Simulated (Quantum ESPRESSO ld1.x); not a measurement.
Results of a calculation; reference values are marked as such.
A nucleus of charge 96.4 with 96 electrons, configuration [Rn] 5f9 7s1.

Level of theory: scalar-relativistic Kohn-Sham, LDA (Slater exchange, Perdew-Zunger correlation), spin-polarised, spherical densities, point nucleus; open shells are filled with parallel spins first (ld1.x of Quantum ESPRESSO 7.5).

Energy parts (hartree):
part                      energy
total                 -31549.080
kinetic                37971.414
electron-nucleus      -80689.214
Hartree                11667.959
exchange-correlation    -499.238

Orbitals (lengths in bohr, moments of r in powers of bohr):
[
 {"orbital": "1s up", "occ.": "1", "eigenvalue (hartree)": "-4785.97", "<r>": "0.01270", "<1/r>": "134.4", "<r^2>": "0.0002282"},
 {"orbital": "1s down", "occ.": "1", "eigenvalue (hartree)": "-4785.97", "<r>": "0.01270", "<1/r>": "134.4", "<r^2>": "0.0002282"},
 {"orbital": "2s up", "occ.": "1", "eigenvalue (hartree)": "-911.179", "<r>": "0.05331", "<1/r>": "31.66", "<r^2>": "0.003390"},
 {"orbital": "2s down", "occ.": "1", "eigenvalue (hartree)": "-911.177", "<r>": "0.05331", "<1/r>": "31.66", "<r^2>": "0.003390"},
 {"orbital": "2p up", "occ.": "3", "eigenvalue (hartree)": "-743.117", "<r>": "0.05040", "<1/r>": "25.64", "<r^2>": "0.003118"},
 {"orbital": "2p down", "occ.": "3", "eigenvalue (hartree)": "-743.116", "<r>": "0.05040", "<1/r>": "25.64", "<r^2>": "0.003118"},
 {"orbital": "3s up", "occ.": "1", "eigenvalue (hartree)": "-233.422", "<r>": "0.1377", "<1/r>": "11.61", "<r^2>": "0.02174"},
 {"orbital": "3s down", "occ.": "1", "eigenvalue (hartree)": "-233.403", "<r>": "0.1377", "<1/r>": "11.61", "<r^2>": "0.02174"},
 {"orbital": "3p up", "occ.": "3", "eigenvalue (hartree)": "-187.339", "<r>": "0.1432", "<1/r>": "9.932", "<r^2>": "0.02380"},
 {"orbital": "3p down", "occ.": "3", "eigenvalue (hartree)": "-187.319", "<r>": "0.1432", "<1/r>": "9.932", "<r^2>": "0.02380"},
 {"orbital": "3d up", "occ.": "5", "eigenvalue (hartree)": "-150.419", "<r>": "0.1305", "<1/r>": "9.164", "<r^2>": "0.01990"},
 {"orbital": "3d down", "occ.": "5", "eigenvalue (hartree)": "-150.402", "<r>": "0.1305", "<1/r>": "9.164", "<r^2>": "0.01989"},
 {"orbital": "4s up", "occ.": "1", "eigenvalue (hartree)": "-61.0061", "<r>": "0.2968", "<1/r>": "5.079", "<r^2>": "0.09936"},
 {"orbital": "4s down", "occ.": "1", "eigenvalue (hartree)": "-60.9914", "<r>": "0.2968", "<1/r>": "5.079", "<r^2>": "0.09936"},
 {"orbital": "4p up", "occ.": "3", "eigenvalue (hartree)": "-45.9954", "<r>": "0.3220", "<1/r>": "4.402", "<r^2>": "0.1177"},
 {"orbital": "4p down", "occ.": "3", "eigenvalue (hartree)": "-45.9818", "<r>": "0.3220", "<1/r>": "4.402", "<r^2>": "0.1177"},
 {"orbital": "4d up", "occ.": "5", "eigenvalue (hartree)": "-31.9648", "<r>": "0.3332", "<1/r>": "3.976", "<r^2>": "0.1276"},
 {"orbital": "4d down", "occ.": "5", "eigenvalue (hartree)": "-31.9499", "<r>": "0.3331", "<1/r>": "3.976", "<r^2>": "0.1276"},
 {"orbital": "4f up", "occ.": "7", "eigenvalue (hartree)": "-17.4453", "<r>": "0.3252", "<1/r>": "3.638", "<r^2>": "0.1232"},
 {"orbital": "4f down", "occ.": "7", "eigenvalue (hartree)": "-17.4246", "<r>": "0.3251", "<1/r>": "3.638", "<r^2>": "0.1231"},
 {"orbital": "5s up", "occ.": "1", "eigenvalue (hartree)": "-13.8121", "<r>": "0.6080", "<1/r>": "2.329", "<r^2>": "0.4133"},
 {"orbital": "5s down", "occ.": "1", "eigenvalue (hartree)": "-13.7493", "<r>": "0.6072", "<1/r>": "2.334", "<r^2>": "0.4121"},
 {"orbital": "5p up", "occ.": "3", "eigenvalue (hartree)": "-9.05930", "<r>": "0.6881", "<1/r>": "1.989", "<r^2>": "0.5314"},
 {"orbital": "5p down", "occ.": "3", "eigenvalue (hartree)": "-8.98084", "<r>": "0.6869", "<1/r>": "1.994", "<r^2>": "0.5296"},
 {"orbital": "5d up", "occ.": "5", "eigenvalue (hartree)": "-4.36207", "<r>": "0.8009", "<1/r>": "1.661", "<r^2>": "0.7286"},
 {"orbital": "5d down", "occ.": "5", "eigenvalue (hartree)": "-4.27045", "<r>": "0.7995", "<1/r>": "1.665", "<r^2>": "0.7265"},
 {"orbital": "6s up", "occ.": "1", "eigenvalue (hartree)": "-2.00508", "<r>": "1.347", "<1/r>": "0.9833", "<r^2>": "2.030"},
 {"orbital": "6s down", "occ.": "1", "eigenvalue (hartree)": "-1.91851", "<r>": "1.355", "<1/r>": "0.9764", "<r^2>": "2.056"},
 {"orbital": "6p up", "occ.": "3", "eigenvalue (hartree)": "-0.91241", "<r>": "1.717", "<1/r>": "0.7535", "<r^2>": "3.339"},
 {"orbital": "6p down", "occ.": "3", "eigenvalue (hartree)": "-0.84626", "<r>": "1.737", "<1/r>": "0.7433", "<r^2>": "3.421"},
 {"orbital": "7s up", "occ.": "1", "eigenvalue (hartree)": "-0.21496", "<r>": "3.890", "<1/r>": "0.3192", "<r^2>": "17.09"},
 {"orbital": "7s down", "occ.": "0", "eigenvalue (hartree)": "-0.18272", "<r>": "4.037", "<1/r>": "0.3089", "<r^2>": "18.53"},
 {"orbital": "5f up", "occ.": "7", "eigenvalue (hartree)": "-0.15757", "<r>": "1.315", "<1/r>": "1.051", "<r^2>": "2.250"},
 {"orbital": "5f down", "occ.": "2", "eigenvalue (hartree)": "-0.07056", "<r>": "1.395", "<1/r>": "1.022", "<r^2>": "2.687"}
]

The highest occupied level is 5f down at -1.920 eV. The configuration is held as typed, so some empty levels lie below it. Spin moment in Bohr magnetons: 6.

The run behind this took 2.1 s (wall time) on one thread (processor not recorded).
